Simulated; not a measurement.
Geometry (Å), basis def2-TZVP:
```xyz
3

Ga     0.00000     0.00000     0.00000
Cl     0.00000     0.00000    -2.03809
Cl     0.00000     0.00000     2.03809
```

Output of a run of the program:

```
WARN dft: RAYON_NUM_THREADS=1 ignored (pool sized by the plan → 1); use --threads N
Functional definition: PBE0
integrals: 0.05 GiB planned
949 factors; their error is unknown
mean field: 0.48 GiB planned
mean field evaluation 1: about -77398.8573 eV, gradient 4.4e1 eV
mean field evaluation 2: about -77393.8870 eV, gradient 6.9e1 eV
mean field evaluation 4: about -77402.8173 eV, gradient 1.3e0 eV
mean field evaluation 8: about -77403.0789 eV, gradient 1.3e-2 eV
mean field -77403.07885841 eV, -2844.5106823553 hartree, gradient 4.6e-5 eV, S^2 0.000000; 0 other end points of the search recorded, 0 dependent functions left out
the calculation of the forces begins
reference -77403.07888232 eV, -2844.5106832341 hartree; 32, 32 occupied and 90, 90 virtual orbitals, 949 factors
relax step   1: F+E_penalty+E_count = -77403.07885841 eV  Δ(F+E_penalty+E_count) = +0.000e0 eV  max|allowed force component| = 3.230e-1 eV/Å  Δτ_max = 0.0000 Å  (25 SCF iters, accepted)
these checks for a lower state are left out or cut short: starts, cluster_reference, orbital_swaps, neighbouring_geometries, increment
integrals: 0.05 GiB planned
949 factors; their error is unknown
mean field: 0.48 GiB planned
mean field evaluation 16: about -77402.8258 eV, gradient 3.9e-3 eV
mean field -77403.08316014 eV, -2844.5108404411 hartree, gradient 3.6e-5 eV, S^2 0.000000; 0 other end points of the search recorded, 0 dependent functions left out
the calculation of the forces begins
reference -77403.08318399 eV, -2844.5108413176 hartree; 32, 32 occupied and 90, 90 virtual orbitals, 949 factors
relax step   2: F+E_penalty+E_count = -77403.08316014 eV  Δ(F+E_penalty+E_count) = -4.302e-3 eV  max|allowed force component| = 9.477e-2 eV/Å  Δτ_max = 0.0183 Å  (27 SCF iters, accepted)
these checks for a lower state are left out or cut short: starts, cluster_reference, orbital_swaps, neighbouring_geometries, increment
integrals: 0.05 GiB planned
949 factors; their error is unknown
mean field: 0.48 GiB planned
mean field -77403.08354008 eV, -2844.5108544037 hartree, gradient 3.4e-5 eV, S^2 0.000000; 0 other end points of the search recorded, 0 dependent functions left out
the calculation of the forces begins
reference -77403.08356395 eV, -2844.5108552807 hartree; 32, 32 occupied and 90, 90 virtual orbitals, 949 factors
relax step   3: F+E_penalty+E_count = -77403.08354008 eV  Δ(F+E_penalty+E_count) = -3.799e-4 eV  max|allowed force component| = 9.325e-5 eV/Å  Δτ_max = 0.0040 Å  (27 SCF iters, accepted)
integrals: 0.05 GiB planned
949 factors; their error is unknown
mean field: 0.48 GiB planned
mean field evaluation 32: about -77402.8252 eV, gradient 1.3e0 eV
mean field -77403.08354008 eV, -2844.5108544037 hartree, gradient 3.4e-5 eV, S^2 0.000000; 1 other end points of the search recorded, 0 dependent functions left out
the calculation of the forces begins
reference -77403.08356395 eV, -2844.5108552807 hartree; 32, 32 occupied and 90, 90 virtual orbitals, 949 factors
Total energy: -77403.08356395 eV, -2844.5108552807 hartree
Atom 0 at    -0.000000    -0.000000     0.000000 Å, force     0.000000    -0.000000     0.000000 eV/Å
Atom 1 at     0.000000     0.000000    -2.023762 Å, force    -0.000000     0.000000    -0.000093 eV/Å
Atom 2 at     0.000000     0.000000     2.023762 Å, force    -0.000000     0.000000     0.000093 eV/Å
Dipole moment:     0.000000     0.000000     0.000000 e Å
```

Q: Write an input that produces this run.

A: One answer among several that fit: 
Input:
```yaml
crystal:
  periodic: [false, false, false]
  atoms:
    - {symbol: Ga, position_ang: [0.00000000, 0.00000000, 0.00000000]}
    - {symbol: Cl, position_ang: [-0.00000000, -0.00000000, -2.03809334]}
    - {symbol: Cl, position_ang: [0.00000000, 0.00000000, 2.03809334]}
basis:
  gaussian:
    orbitals: def2-TZVP
hamiltonian:
  xc: {name: PBE0}
total_charge: 1
relax: {f_tol: 0.003, max_steps: 100}
```
